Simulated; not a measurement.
Consider the cleavage of the Si–B bond: `S[SiH2]BCCl` + `O[SiH2][SiH3]` → `[SiH3][SiH2]O[SiH2]S` + `BCCl`.

Calculated with an electronic-structure code (gas phase, PBE0-D4/def2-TZVP geometries, no zero-point term in ΔE). CCSD(T)/CBS is the MP2 limit (def2-TZVPP, def2-QZVPP) plus CCSD(T) − MP2 in def2-TZVPP, frozen cores. Functionals use def2-TZVPP. B3LYP here is the variant with VWN-RPA as its local correlation; programs differ in this. One conformer a species, not always the lowest. Close contacts that the SMILES don't draw, and that count in the energies: Cl···B 2.14 Å in `S[SiH2]BCCl`.

Question: Is it downhill or uphill in electronic energy at CCSD(T)/CBS, and by how much? (Best estimate.)

Answer: Computed: Downhill: ΔE = -27.9 kcal/mol.

Question: What do these levels give: PBE-D4, B3LYP-D4, ωB97M-V, B2PLYP, PBE, B3LYP, HF/def2-TZVPP, MP2/def2-TZVPP, SCS-MP2/def2-TZVPP, CCSD(T)/def2-TZVPP, MP2/def2-QZVPP, HF/CBS(def2)? (Best estimate.)

Answer: Computed: PBE-D4 -21.1, B3LYP-D4 -29.7, ωB97M-V -28.4, B2PLYP -29.7, PBE -21.1, B3LYP -29.8, HF/def2-TZVPP -40.0, MP2/def2-TZVPP -27.9, SCS-MP2/def2-TZVPP -30.4, CCSD(T)/def2-TZVPP -27.7, MP2/def2-QZVPP -28.3, HF/CBS(def2) -40.8 kcal/mol.

Largest T1 diagnostic among the species: 0.012.

In def2-TZVPP, CCSD(T) changes the Hartree–Fock value by +12.3 kcal/mol (the triples alone add +2.1 kcal/mol) and MP2 changes it by +12.1 kcal/mol. From PBE to PBE0 (25 % exact exchange), in def2-TZVPP and without D4, ΔE moves by −2.8 kcal/mol.

Wall-clock times of runs on species here (7 to 13 atoms): PBE-D4/def2-TZVPP single point (4 runs), 1.6 to 4 s each on 2 to 4 threads; CCSD(T)/def2-TZVPP single point (4 runs), 2.4 s to 16 min each on 2 to 4 threads, plus one NVIDIA H100 GPU for one of the runs. They ran on AMD EPYC 7R13 or Arm Neoverse V1. The hosts and some GPUs were shared, and the program was a development build.
